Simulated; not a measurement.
Isolated molecules relaxed with PBE0-D4/def2-TZVP; ΔE leaves out vibrations. CBS: MP2 limit from def2 TZ/QZ plus the TZ coupled-cluster correction, frozen cores. Functionals use def2-TZVPP. For Se, Ti outer-core shells are correlated without core-valence functions, which leaves a few kJ/mol of doubt a bond. Scalar relativity is left out up to krypton. One conformer a species, not always the lowest.

Reaction (redistribution): `C[Si](N)(F)Cl` + `[OH][Ti]([F])([F])[SeH]` → `C[Si](N)(O)F` + `[F][Ti]([F])([Cl])[SeH]`

```csv
level,ΔE (kJ/mol)
r2SCAN-D4,-26.5
ωB97M-V,-19.4
B2PLYP,-29.5
r2SCAN,-26.7
MP2/def2-TZVPP,-28.4
CCSD/def2-TZVPP,-22.3
HF/CBS(def2),-25.7
CCSD/CBS(def2),-22.0
```

**Question.** What does CCSD(T)/CBS give? (Estimate.)

**Answer.** Computed: -25.8 kJ/mol. The listed levels differ from it by -0.7, 6.4, -3.7, -0.9, -2.6, 3.5, 0.1, 3.8 kJ/mol.

Largest T1 diagnostic among the species: 0.024, so the coupled-cluster value is less sure than usual.

CCSD(T)/CBS has its own doubt, a few kJ/mol and more with outer-core shells, so smaller differences from it don't rank the levels.

Wall-clock times of runs on species here (6 to 11 atoms): PBE0-D4/def2-TZVPP single point (4 runs), 1.4 to 6 s each on 2 to 4 threads; PBE0-D4/def2-TZVP vibrational analysis (3 runs), 73 s to 3.4 min each on 4 threads. They ran on various AMD EPYC, Arm Neoverse and Intel Xeon processors (where recorded). Some hosts were shared, and the program was a development build.
